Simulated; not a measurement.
Ionisation ladder of nobelium, from No to No21+. Each ion is in the ground configuration listed by NIST, and IE = E(next ion) - E(this ion). All-electron calculation, scalar-relativistic Kohn-Sham, exchange-only LDA, spin-polarised, spherical densities, point nucleus; open shells are filled with parallel spins first (spin-orbit coupling, left out, can overturn this in heavy ions). Program: a radial shooting solver on a logarithmic mesh with Libxc functionals.

| species | configuration | E (hartree) | IE, Delta-SCF (eV) | -e(HOMO) (eV) | HOMO | IE, NIST (eV) | kind | error (eV) |
|---|---|---|---|---|---|---|---|---|
| No | [Rn] 5f14 7s2 | -36563.7818 | 5.884 | 3.468 | 7s | 6.626 | exp. | -0.742 |
| No+ | [Rn] 5f14 7s1 | -36563.5656 | 12.595 | 9.707 | 7s up | 12.93 | theory | -0.335 |
| No2+ | [Rn] 5f14 | -36563.1027 | 27.119 | 19.569 | 5f | 25.8 | semi-emp. | +1.319 |
| No3+ | [Rn] 5f13 | -36562.1061 | 43.199 | 34.857 | 5f down | 41.5 | semi-emp. | +1.699 |
| No4+ | [Rn] 5f12 | -36560.5186 | 60.650 | 51.666 | 5f down | 60 | theory | +0.650 |
| No5+ | [Rn] 5f11 | -36558.2897 | 79.264 | 69.727 | 5f down | 74 | theory | +5.264 |
| No6+ | [Rn] 5f10 | -36555.3768 | 98.905 | 88.878 | 5f down | 97 | theory | +1.905 |
| No7+ | [Rn] 5f9 | -36551.7421 | 119.47 | 109.00 | 5f down | 119 | theory | +0.5 |
| No8+ | [Rn] 5f8 | -36547.3516 | 140.88 | 130.01 | 5f down | 140 | theory | +0.9 |
| No9+ | [Rn] 5f7 | -36542.1742 | 169.20 | 152.51 | 6p down | 170 | theory | -0.8 |
| No10+ | [Rn] 5f6 | -36535.9563 | 192.61 | 171.90 | 6p down | 187 | theory | +5.6 |
| No11+ | [Rn] 5f5 | -36528.8778 | 216.74 | 191.86 | 6p down | 216 | theory | +0.7 |
| No12+ | [Rn] 5f4 | -36520.9127 | 170.93 | 212.35 | 6p down | 246 | theory | -75.1 |
| No13+ | [Hg] 5f7 6p2 | -36514.6310 | 236.61 | 227.83 | 6p up | 267 | theory | -30.4 |
| No14+ | [Hg] 5f7 6p1 | -36505.9359 | 254.63 | 245.81 | 6p up | 285 | theory | -30.4 |
| No15+ | [Hg] 5f7 | -36496.5784 | 291.70 | 278.75 | 5f up | 312 | theory | -20.3 |
| No16+ | [Hg] 5f6 | -36485.8587 | 318.11 | 304.85 | 5f up | 341 | theory | -22.9 |
| No17+ | [Hg] 5f5 | -36474.1685 | 345.13 | 331.58 | 5f up | 367 | theory | -21.9 |
| No18+ | [Hg] 5f4 | -36461.4853 | 372.74 | 358.91 | 5f up | 394 | theory | -21.3 |
| No19+ | [Hg] 5f3 | -36447.7873 | 400.92 | 386.82 | 5f up | 422 | theory | -21.1 |
| No20+ | [Hg] 5f2 | -36433.0538 | 429.64 | 415.28 | 5f up | 448 | theory | -18.4 |
| No21+ | [Hg] 5f1 | -36417.2648 | 458.89 | 444.29 | 5f up | 475 | theory | -16.1 |

Reference values: NIST Atomic Spectra Database (exp. = measured, semi-emp. = semi-empirical, theory = theoretical value adopted there). The ionisation energy per charge of the ion left behind rises most, in proportion, at No2+ ([Rn] 5f14), from 6.298 to 9.040 eV. Against the entries that are not theoretical the mean signed error is -0.7 % and the largest -11.2 %. Open shells are spherical and high-spin; term and fine-structure splittings are not resolved. Spin-orbit splitting is averaged out at the scalar-relativistic level. Where the value falls from one ion to the next, the NIST configurations are not the lowest of this model.

Timing: 23 timed runs behind this needed 0.34 to 0.46 s of wall time each (median 0.36 s), on one thread (processor not recorded).
